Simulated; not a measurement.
`BN([SiH3])[SiH2]C` + H₂ → `BN([SiH3])[SiH3]` + CH₄ at 700 K and 1 bar (hydrogenolysis of the Si–C bond).

Program: an electronic-structure code. Geometries: PBE0-D4/def2-TZVP. ΔE: electronic, gas phase. CCSD(T)/CBS adds triple-zeta CCSD(T) − MP2 to the extrapolated MP2 energy (def2 sets, frozen cores). This one scheme is used for every species. Each species was taken in one conformer, which may not be the lowest.

```json
{"species": "`BN([SiH3])[SiH2]C`", "CCSD(T)/CBS energy (Eh)": "-701.80462", "H − E (kJ/mol)": "386.8", "S (J/(mol·K))": "542.5"}
{"species": "H₂", "CCSD(T)/CBS energy (Eh)": "-1.17544", "H − E (kJ/mol)": "46.8", "S (J/(mol·K))": "155.3"}
{"species": "`BN([SiH3])[SiH3]`", "CCSD(T)/CBS energy (Eh)": "-662.52490", "H − E (kJ/mol)": "292.0", "S (J/(mol·K))": "480.2"}
{"species": "CH₄", "CCSD(T)/CBS energy (Eh)": "-40.46206", "H − E (kJ/mol)": "145.9", "S (J/(mol·K))": "224.0"}
```

H − E and S are ideal-gas, rigid-rotor, harmonic terms from PBE0-D4/def2-TZVP, for one conformer and one mirror image of each species. For small species the MP2-based limit differs from directly extrapolated CCSD(T) by up to some mEh (0.8 for H₂); such offsets cancel only in part. 1 Eh = 2625.50 kJ/mol, R = 8.31446 J/(mol·K).

Q: By hand: ΔE, ΔH, ΔS and ΔG.

A: ΔE = (-662.52490) + (-40.46206) − (-701.80462) − (-1.17544) = -0.00690 Eh = -18.1 kJ/mol. Δ(H − E) = 292.0 + 145.9 − 386.8 − 46.8 = 4.3, so ΔH = -13.8 kJ/mol. ΔS = 480.2 + 224.0 − 542.5 − 155.3 = 6.4 J/(mol·K). ΔG = -13.8 − 700 × (6.4)/1000 = -18.3 kJ/mol.

Q: By hand: the equilibrium constant, and the temperature at which ΔG would vanish if ΔH and ΔS stayed fixed.

A: log₁₀ K = −ΔG/(RT ln 10) = 1.4. ΔH and −TΔS have one sign here, so there is no such temperature.

The number of gas molecules stays the same, so ΔS is small and ΔH decides. A doubt of 5 kJ/mol in ΔE shifts log₁₀ K by 0.4 here. Other conformers and mirror images would add mixing entropy, several J/(mol·K) or more a flexible species. Modes under 60 cm⁻¹, often nearly free rotors, make the harmonic entropy too high. These are equilibria of isolated gas molecules and say nothing of rates. Largest T1 diagnostic: 0.013 (customary marks: 0.02 for closed shells, 0.045 for open ones).

ΔS is within the doubt of such terms, so its sign, and with it that verdict, could turn.

Wall times of runs on species here (2 to 15 atoms): PBE0-D4/def2-TZVP relaxation (4 runs), 0.15 to 64 s each on 2 to 4 threads, plus one NVIDIA H100 GPU for one of the runs; PBE0-D4/def2-TZVP vibrational analysis (4 runs), 0.15 s to 3.5 min each on 2 to 4 threads, plus one NVIDIA H100 GPU for one of the runs. They ran on AMD EPYC 7R13 or Arm Neoverse N1 (where recorded). Some hosts and some GPUs were shared, so the times are rough. The program was a development build.
